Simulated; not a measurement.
Isolated molecules relaxed with PBE0-D4/def2-TZVP; ΔE leaves out vibrations. CCSD(T)/CBS adds triple-zeta CCSD(T) − MP2 to the extrapolated MP2 energy (def2 sets, frozen cores). DFT in def2-TZVPP. Each species was taken in one conformer, which may not be the lowest.

`[BH2][AlH][S]C` + `CB[SiH2]S` → `BS[SiH2]BC` + `C[S][AlH2]`  (cleavage of the B–Al bond)

Question: Is it downhill or uphill in electronic energy at CCSD(T)/CBS, and by how much? (Best estimate.)

Answer: The calculation gave: Downhill: ΔE = -124.3 kJ/mol.

Question: What do these levels give: PBE-D4, PBE0-D4, ωB97M-V, PBE, SCS-MP2/def2-TZVPP, HF/CBS(def2)? (Estimate.)

Answer: Computed: PBE-D4 -128.4, PBE0-D4 -124.7, ωB97M-V -126.3, PBE -126.2, SCS-MP2/def2-TZVPP -127.8, HF/CBS(def2) -110.8 kJ/mol.

Largest T1 diagnostic among the species: 0.014.

From PBE to PBE0 (25 % exact exchange), in def2-TZVPP and without D4, ΔE moves by +3.3 kJ/mol. In def2-TZVPP, CCSD(T) changes the Hartree–Fock value by −13.0 kJ/mol (the triples alone add −5.0 kJ/mol) and MP2 changes it by −23.2 kJ/mol. The D4 term adds −3.6 kJ/mol with B3LYP and −1.8 kJ/mol with PBE0; it sums over pairs of atoms, weighted by their polarisabilities, and B3LYP, whose exchange is more repulsive, gets the larger term.

B3LYP here is the variant with VWN-RPA as its local correlation; programs differ in this.

Wall times of runs on species here (8 to 13 atoms): PBE-D4/def2-TZVPP single point (4 runs), 1.6 to 5.5 s each on 2 to 4 threads; CCSD(T)/def2-TZVPP single point (4 runs), 3.2 s to 6 min each on 2 to 4 threads, plus one NVIDIA H100 GPU for one of the runs. They ran on various AMD EPYC, Arm Neoverse and Intel Xeon processors. The hosts and some GPUs were shared, so the times are rough. The program was a development build.
